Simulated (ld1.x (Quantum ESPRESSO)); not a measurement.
## Building the PAW potential for vanadium (V) (PBEsol, scalar-relativistic).

ld1.x (Quantum ESPRESSO) 7.5 was run on this input:

```
&input
   title='V', zed=23., rel=1, dft='PBESOL', iswitch=3,
   config='[Ar] 3d2 4s0 4p0',
   nld=3, rlderiv=1.85, eminld=-10.0, emaxld=5.0, deld=0.04
 /
 &inputp
   pseudotype=3, lpaw=.true., tm=.true., lloc=-1, rcloc=1.55,
   nlcc=.false.,
   which_augfun='PSQ', rmatch_augfun_nc=.true.,
   file_pseudopw='V.UPF', file_wfcaegen='ae.wfc', file_wfcncgen='nc.wfc', file_beta='beta', file_chi='chi', file_wfcusgen='us.wfc'
 /
6
3S  1  0   2.00   0.00  1.25  1.45  0.0
4S  2  0   0.00   0.00  1.25  1.45  0.0
3P  2  1   6.00   0.00  1.45  1.70  0.0
4P  3  1   0.00   0.00  1.45  1.70  0.0
3D  3  2   2.00   0.00  1.50  1.60  0.0
3D  3  2   0.00   1.50  1.50  1.60  0.0
 &test
   configts(1)='3s2 3p6 3d2 4s0 4p0'
 /
```

Command:

```bash
ld1.x < V.in > V.out
```

Resulting log (shortened: banner, matrices, multipoles, cross overlaps and the repeated all-electron block are left out):

```
Program LD1 v.7.5
     --------------------------- All-electron run ----------------------------

     V
     scalar relativistic calculation

     atomic number is 23.00
     dft =PBESOL   lsd =0 sic =0 latt =0  beta=0.20 tr2=1.0E-14
     Exchange-correlation= PBESOL
                           (   1   4  10   8   0   0   0)
     mesh =1181 r(mesh) = 100.93793 a.u. xmin = -7.00 dx = 0.01250
     1 Ry =  13.60569312 eV, c = 137.03599908

     n l     nl                  e(Ry)          e(Ha)          e(eV)
     1 0     1S 1( 2.00)      -396.3731      -198.1865     -5392.9303
     2 0     2S 1( 2.00)       -46.8036       -23.4018      -636.7958
     2 1     2P 1( 6.00)       -39.5177       -19.7588      -537.6650
     3 0     3S 1( 2.00)        -7.6113        -3.8057      -103.5571
     3 1     3P 1( 6.00)        -5.6714        -2.8357       -77.1634
     3 2     3D 1( 2.00)        -2.7128        -1.3564       -36.9102
     4 0     4S 1( 0.00)        -2.0192        -1.0096       -27.4727
     4 1     4P 1( 0.00)        -1.5848        -0.7924       -21.5627

     final scf error:  6.0E-15 reached in  20 iterations

     Etot =   -1892.237664 Ry,    -946.118832 Ha,  -25745.204971 eV

     Ekin =    1909.688942 Ry,     954.844471 Ha,   25982.641704 eV
     Encl =   -4456.227861 Ry,   -2228.113931 Ha,  -60630.068765 eV
     Eh   =     740.716057 Ry,     370.358028 Ha,   10077.955358 eV
     Exc  =     -86.414801 Ry,     -43.207401 Ha,   -1175.733268 eV

     normalization and overlap integrals

     s(1S/1S) =  1.000000  <r> =   0.0665  <r2> =    0.0059  r(max) =   0.0435
     s(2S/2S) =  1.000000  <r> =   0.3085  <r2> =    0.1125  r(max) =   0.2565
     s(2P/2P) =  1.000000  <r> =   0.2742  <r2> =    0.0927  r(max) =   0.2074
     s(3S/3S) =  1.000000  <r> =   0.9379  <r2> =    1.0121  r(max) =   0.8204
     s(3P/3P) =  1.000000  <r> =   0.9940  <r2> =    1.1572  r(max) =   0.8411
     s(3D/3D) =  1.000000  <r> =   1.1764  <r2> =    1.7191  r(max) =   0.8517
     s(4S/4S) =  1.000000  <r> =   2.5178  <r2> =    7.1375  r(max) =   2.2865
     s(4P/4P) =  1.000000  <r> =   2.8623  <r2> =    9.2567  r(max) =   2.5909

     ------------------------ End of All-electron run ------------------------

     --------------------- Generating PAW atomic setup --------------------

      Generating local potential from pseudized AE potential:
      Matching radius rcloc =   1.5500

      Local pseudo, rcloc= 1.552 Estimated cut-off energy=     9.60 Ry

      Computing core charge for PAW:

       r > 0.49 : true rho core
       r < 0.49 : rho core = a sin(br)/r    a=  26.97  b=   5.48

      Integrated core pseudo-charge :   3.15
      Wfc-us  3S rcutus= 1.440  Estimated cut-off energy=    25.71 Ry
      Wfc-us  4S rcutus= 1.440  Estimated cut-off energy=    52.11 Ry
      Wfc-us  3P rcutus= 1.715  Estimated cut-off energy=    29.00 Ry
      Wfc-us  4P rcutus= 1.715  Estimated cut-off energy=    55.28 Ry
      Wfc-us  3D rcutus= 1.591  Estimated cut-off energy=    45.96 Ry
      Wfc-us  3D rcutus= 1.591  Estimated cut-off energy=    38.76 Ry

     Required augmentation: PSQ   radius:    1.700000

     Q pseudized with Bessel functions
     Expected ecutrho=     191.1326 due to l1=  2   l2=  2

     Estimated PAW energy = -207.607778 Ryd

     ------------------- End of pseudopotential generation -------------------

     Computing logarithmic derivative in   1.86037
     Computing logarithmic derivative in   1.86037
     Computing the partial wave expansion
     R is outside the sphere for l=    0 j= 0.00
     R is outside the sphere for l=    0 j= 0.00
     R is outside the sphere for l=    1 j= 0.00
     R is outside the sphere for l=    1 j= 0.00
     R is outside the sphere for l=    2 j= 0.00
     R is outside the sphere for l=    2 j= 0.00

     ---------------------- Testing the pseudopotential ----------------------

     V
     scalar relativistic calculation

     atomic number is 23.00   valence charge is 13.00
     dft = SLA  PW   PSX  PSC   lsd =0 sic =0 latt =0  beta=0.20 tr2=1.0E-14
     mesh =1181 r(mesh) = 100.93793 xmin = -7.00 dx = 0.01250

     n l     nl             e AE (Ry)        e PS (Ry)    De AE-PS (Ry)
     1 0     3S   1( 2.00)       -7.61131       -7.61131       -0.00000
     2 1     3P   1( 6.00)       -5.67140       -5.67140        0.00000
     3 2     3D   1( 2.00)       -2.71285       -2.71285        0.00000
     2 0     4S   1( 0.00)       -2.01921       -2.01920       -0.00001
     3 1     4P   1( 0.00)       -1.58483       -1.58482       -0.00001

     eps = 7.3E-15  iter = 30

     Etot =   -1892.237664 Ry,    -946.118832 Ha,  -25745.204971 eV
     Etotps =  -207.607775 Ry,    -103.803888 Ha,   -2824.647679 eV

     Ekin =     162.961497 Ry,      81.480748 Ha,    2217.204113 eV
     Encl =    -373.155831 Ry,    -186.577915 Ha,   -5077.043718 eV
     Ehrt =      89.001345 Ry,      44.500672 Ha,    1210.924982 eV
     Ecxc =     -86.414786 Ry,     -43.207393 Ha,   -1175.733056 eV

     ---------------------- End of pseudopotential test ----------------------
```

The ghost test of this file was not conclusive. Its overlap operator is not positive definite in a basis up to 400 Ry (lowest eigenvalue s -0.15), so the file is unfit for use: the generalised eigenproblem breaks down once the basis is large enough, and its test numbers describe a broken file.

Generation and configuration tests took about 1.2 s on one core of a shared server CPU.

Transferability test of the new file with ld1.x, input:

```
&input
   title='V', zed=23., rel=1, dft='PBESOL', iswitch=2,
   config='[Ar] 3d2 4s0 4p0'
 /
 &test
   file_pseudo='V.UPF', nconf=8,
   configts(1)='3s2 3p6 3d2 4s0 4p0',
   configts(2)='3s2 3p6 3d3 4s2 4p0',
   configts(3)='3s2 3p6 3d3 4s1 4p0',
   configts(4)='3s2 3p6 3d3 4s0 4p0',
   configts(5)='3s2 3p6 3d3 4s1.5 4p0',
   configts(6)='3s2 3p6 3d3 4s0 4p1',
   configts(7)='3s2 3p6 3d1 4s0 4p0',
   configts(8)='3s2 3p6 3d3 4s1 4p1'
 /
```

```bash
ld1.x < V.test.in > V.test.out
```

Pseudopotential blocks of its output, shortened (energy terms left out):

```
     ---------------------- Testing the pseudopotential ----------------------

     n l     nl             e AE (Ry)        e PS (Ry)    De AE-PS (Ry)
     1 0     3S   1( 2.00)       -7.61131       -7.61131       -0.00000
     2 1     3P   1( 6.00)       -5.67140       -5.67140       -0.00000
     3 2     3D   1( 2.00)       -2.71285       -2.71285        0.00000
     2 0     4S   1( 0.00)       -2.01921       -2.01920       -0.00001
     3 1     4P   1( 0.00)       -1.58483       -1.58482       -0.00001

     eps = 9.4E-15  iter = 36

     Etot =   -1892.237664 Ry,    -946.118832 Ha,  -25745.204971 eV
     Etotps =  -207.607775 Ry,    -103.803888 Ha,   -2824.647677 eV

     ---------------------- End of pseudopotential test ----------------------
```

The test run then stopped with an error in normalize: “negative norm?”.
